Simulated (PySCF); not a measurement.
Screening by computed properties: pick the candidate that meets the target.

Each SMILES stands for a single optimised conformer of the isolated species, non-relativistic unless stated. Electronic properties by PySCF.

The conformers computed, where there is a choice (atom-mapped SMILES and torsion angles):
- `[CH3:1][N:2]([CH3:3])[SiH:4]([CH3:5])[N:6]([CH3:7])[CH3:8]`: C1–N2–Si4–C5 -173°, N2–Si4–N6–C7 -52°
- `[CH2:1]=[CH:2][CH2:3][Si@@H:4]1[SiH2:5][Si@@H:6]([F:7])[Si@@H:8]1[CH3:9]`: C1–C2–C3–Si4 -109°, C2–C3–Si4–Si5 169°
- `[CH3:1][C:2]#[C:3][CH2:4][S:5][Si@@H:6]([Cl:7])[CH2:8][CH3:9]`: C3–C4–S5–Si6 62°, C4–S5–Si6–Cl7 42°, S5–Si6–C8–C9 180°
- `[CH3:1][S:2](=[O:3])(=[O:4])[CH2:5][C:6]#[C:7][SiH2:8][SiH3:9]`: C1–S2–C5–C6 -55°

Task: Wanted: HOMO–LUMO gap below 7 eV (PBE0/pcSseg-1) and dipole moment above 2 D (PBE0/pcSseg-1), at GFN2-xTB geometries. Which candidate meets both?
A. `C=CC[Si@@H]1[SiH2][Si@@H](F)[Si@@H]1C`
B. `CC#CCS[Si@@H](Cl)CC`
C. `C(C#C[SiH2][SiH3])S(C)(=O)=O`
D. `CN(C)[SiH](C)N(C)C`

Result: A. Computed values:
```
                              species  HOMO–LUMO gap  dipole moment
C=CC[Si@@H]1[SiH2][Si@@H](F)[Si@@H]1C        5.24 eV         2.45 D
                  CC#CCS[Si@@H](Cl)CC        6.87 eV         1.42 D
         C(C#C[SiH2][SiH3])S(C)(=O)=O        7.27 eV         4.13 D
                   CN(C)[SiH](C)N(C)C        7.38 eV         0.45 D
```

Timing: 4 timed runs behind this (PBE0/pcSseg-1 NMR shielding; inputs of 19 to 24 atoms) took 47 s to 1.8 min of wall time each, on one thread of various Arm Neoverse processors. The hosts were shared with other jobs, which can slow a run.
